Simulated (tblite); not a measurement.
Compound: C5H11Se (doublet state).
Bonds: C1–C2, C2–C3, C3–C4, C4–C5, C5–Se6. Hydrogens: H7, H8, H9 on C1; H10, H11 on C2; H12, H13 on C3; H14, H15 on C4; H16, H17 on C5.

Computed with GFN2-xTB (tblite), gas phase: L-BFGS steps from a force-field or distance-geometry start until the largest atomic force falls under 0.01 eV/Å.

Step 19: E = -529.7454 eV
```
atom  x, y, z in Å  |  force x, y, z in eV/Å
C1      2.5100    0.1971   -0.2142   -0.029  -0.035   0.023
C2      1.2939   -0.3600    0.5223   -0.094   0.043  -0.064
C3      0.0221    0.0547   -0.2186   -0.012   0.010   0.004
C4     -1.2765   -0.4171    0.4315    0.076   0.019  -0.019
C5     -2.4953    0.1040   -0.3115    0.006  -0.003  -0.003
Se6    -2.6705    2.0659   -0.2719   -0.012  -0.062   0.032
H7      2.7055   -0.3768   -1.1162    0.008  -0.012  -0.028
H8      3.3969    0.1706    0.4113    0.035  -0.041   0.015
H9      2.3231    1.2278   -0.5087    0.071   0.023   0.063
H10     1.2686    0.0304    1.5446   -0.032  -0.027  -0.096
H11     1.3584   -1.4512    0.5780   -0.013   0.095   0.031
H12     0.0004    1.1508   -0.2633   -0.031  -0.066  -0.037
H13     0.0700   -0.3188   -1.2475   -0.019   0.028   0.081
H14    -1.3278   -1.5100    0.4250    0.054   0.017   0.038
H15    -1.3122   -0.0812    1.4716    0.021  -0.024  -0.029
H16    -3.4111   -0.2977    0.1219   -0.057   0.040   0.035
H17    -2.4624   -0.1764   -1.3643    0.028  -0.005  -0.045
```

Step 20: E = -529.7481 eV
```
atom  x, y, z in Å  |  force x, y, z in eV/Å
C1      2.5113    0.1955   -0.2108   -0.009  -0.029   0.008
C2      1.2933   -0.3564    0.5218   -0.142   0.031  -0.050
C3      0.0252    0.0580   -0.2248   -0.059   0.006   0.006
C4     -1.2727   -0.4136    0.4274    0.050   0.001  -0.006
C5     -2.4962    0.1015   -0.3112   -0.003   0.008  -0.001
Se6    -2.6802    2.0609   -0.2663   -0.013  -0.033   0.027
H7      2.6985   -0.3714   -1.1171    0.029  -0.051  -0.069
H8      3.3970    0.1559    0.4130    0.087  -0.051   0.042
H9      2.3382    1.2294   -0.4984    0.037   0.057   0.067
H10     1.2667    0.0344    1.5437   -0.044  -0.006  -0.091
H11     1.3506   -1.4477    0.5824    0.012   0.089   0.014
H12     0.0035    1.1546   -0.2751   -0.033  -0.093  -0.032
H13     0.0710   -0.3220   -1.2524   -0.002   0.046   0.110
H14    -1.3256   -1.5064    0.4246    0.079   0.006   0.023
H15    -1.3113   -0.0795    1.4680    0.043  -0.004  -0.033
H16    -3.4062   -0.3044    0.1300   -0.068   0.035   0.023
H17    -2.4701   -0.1769   -1.3647    0.036  -0.013  -0.038
```

Step 21: E = -529.7514 eV
```
atom  x, y, z in Å  |  force x, y, z in eV/Å
C1      2.5131    0.1930   -0.2063    0.029  -0.011  -0.018
C2      1.2906   -0.3510    0.5202   -0.131   0.016  -0.026
C3      0.0279    0.0623   -0.2324   -0.101   0.000   0.005
C4     -1.2675   -0.4093    0.4220   -0.015  -0.024   0.014
C5     -2.4975    0.0982   -0.3109   -0.020   0.007   0.001
Se6    -2.6931    2.0540   -0.2584   -0.013   0.007   0.021
H7      2.6901   -0.3651   -1.1193    0.047  -0.073  -0.087
H8      3.3985    0.1357    0.4157    0.106  -0.068   0.049
H9      2.3585    1.2324   -0.4838    0.003   0.069   0.073
H10     1.2632    0.0396    1.5409   -0.062   0.035  -0.058
H11     1.3407   -1.4415    0.5882    0.035   0.055  -0.013
H12     0.0069    1.1580   -0.2911   -0.040  -0.082  -0.023
H13     0.0722   -0.3254   -1.2569    0.014   0.047   0.097
H14    -1.3211   -1.5017    0.4245    0.103  -0.016   0.002
H15    -1.3093   -0.0771    1.4628    0.067   0.028  -0.022
H16    -3.4009   -0.3124    0.1407   -0.063   0.030  -0.003
H17    -2.4794   -0.1778   -1.3657    0.041  -0.020  -0.013
```

Step 22: E = -529.7547 eV
```
atom  x, y, z in Å  |  force x, y, z in eV/Å
C1      2.5157    0.1903   -0.2021    0.063   0.006  -0.039
C2      1.2859   -0.3447    0.5175   -0.057   0.005   0.000
C3      0.0288    0.0667   -0.2401   -0.109  -0.006   0.004
C4     -1.2629   -0.4053    0.4168   -0.085  -0.045   0.032
C5     -2.4991    0.0946   -0.3105   -0.038  -0.002   0.006
Se6    -2.7058    2.0469   -0.2496   -0.013   0.047   0.012
H7      2.6822   -0.3596   -1.1228    0.058  -0.063  -0.068
H8      3.4012    0.1132    0.4192    0.078  -0.083   0.028
H9      2.3803    1.2363   -0.4670   -0.019   0.044   0.077
H10     1.2582    0.0459    1.5366   -0.078   0.082  -0.012
H11     1.3305   -1.4338    0.5938    0.050   0.006  -0.039
H12     0.0092    1.1603   -0.3082   -0.052  -0.033  -0.008
H13     0.0732   -0.3280   -1.2600    0.024   0.027   0.040
H14    -1.3142   -1.4973    0.4247    0.113  -0.043  -0.019
H15    -1.3060   -0.0744    1.4572    0.080   0.058   0.000
H16    -3.3964   -0.3199    0.1514   -0.053   0.023  -0.036
H17    -2.4878   -0.1792   -1.3668    0.039  -0.024   0.021
```

Q: Estimate the geometry and energy of step 23. (The exact step hangs on the optimiser's Hessian estimate; all steps are aligned on step 22, rigid shifts and turns removed.)

A: E = -529.7579 eV, largest force 0.146 eV/Å
```
atom  x, y, z in Å  |  force x, y, z in eV/Å
C1      2.5190    0.1879   -0.1993    0.070   0.011  -0.040
C2      1.2806   -0.3384    0.5143    0.041   0.000   0.021
C3      0.0271    0.0706   -0.2465   -0.075  -0.012   0.001
C4     -1.2604   -0.4028    0.4131   -0.115  -0.052   0.042
C5     -2.5011    0.0910   -0.3100   -0.048  -0.008   0.014
Se6    -2.7154    2.0409   -0.2413   -0.014   0.073   0.004
H7      2.6768   -0.3558   -1.1269    0.059  -0.026  -0.024
H8      3.4044    0.0917    0.4230    0.022  -0.088  -0.011
H9      2.4000    1.2405   -0.4508   -0.026  -0.003   0.072
H10     1.2518    0.0531    1.5317   -0.083   0.117   0.025
H11     1.3221   -1.4262    0.5976    0.054  -0.036  -0.056
H12     0.0091    1.1617   -0.3233   -0.067   0.026   0.007
H13     0.0733   -0.3296   -1.2617    0.022  -0.002  -0.034
H14    -1.3056   -1.4945    0.4252    0.102  -0.062  -0.030
H15    -1.3018   -0.0713    1.4527    0.076   0.076   0.024
H16    -3.3938   -0.3255    0.1597   -0.049   0.012  -0.063
H17    -2.4932   -0.1811   -1.3675    0.031  -0.025   0.050
```

The energy changes by -0.0032 eV. The first-order estimate −F·Δx gives -0.0043 eV and the mean of the old and new forces, exact on a quadratic surface, -0.0031 eV. The step makes an angle of 76° with the force vector and moves no atom by more than 0.026 Å.

What follows is the cost of the whole relaxation. Time: 0.36 s. Hardware: an Arm Neoverse V1 with one thread, no GPU, shared host with 32 logical CPUs at a one-minute load of 13.
